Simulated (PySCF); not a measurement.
In(Cl)2(OH)(OH2) (Cl₂H₃InO₂), SMILES O.[OH][In]([Cl])[Cl] (of its parts, which are bonded in the computed structure), neutral, multiplicity 1. Atoms are numbered in the order given.

```xyz
8

In    -0.0358    -0.0190    -0.1483
Cl     1.5642     1.6183     0.3313
Cl     0.4306    -2.2795     0.2015
O     -1.5608     0.5037    -1.3740
H     -1.7863    -0.1218    -2.0706
O     -1.7528     0.7262     1.1736
H     -2.2392     0.8524     0.3228
H     -1.6211     1.6031     1.5582
```
Charge 0, spin multiplicity 1.

Coordinates come from a PBE0-D3(BJ)/def2-SVP optimisation. The def2 effective core potentials stand for the cores of In; spin–orbit coupling is left out. The values are those of a single conformer.

Method: PySCF with PBE/def2-TZVP.

Atomic charges (e):

| atom | Löwdin | Mulliken |
|---|---|---|
| In1 | -0.30 | (withheld) |
| Cl2 | 0.08 | -0.36 |
| Cl3 | 0.09 | -0.34 |
| O4 | -0.32 | -0.67 |
| H5 | 0.16 | (withheld) |
| O6 | -0.09 | -0.53 |
| H7 | 0.19 | (withheld) |
| H8 | 0.19 | (withheld) |

Task: What belongs in the gaps? (An estimate is asked for; the answer gives what the named calculation found.)

Result: 
- In1, Mulliken: 0.88
- H5, Mulliken: 0.32
- H7, Mulliken: 0.36
- H8, Mulliken: 0.35
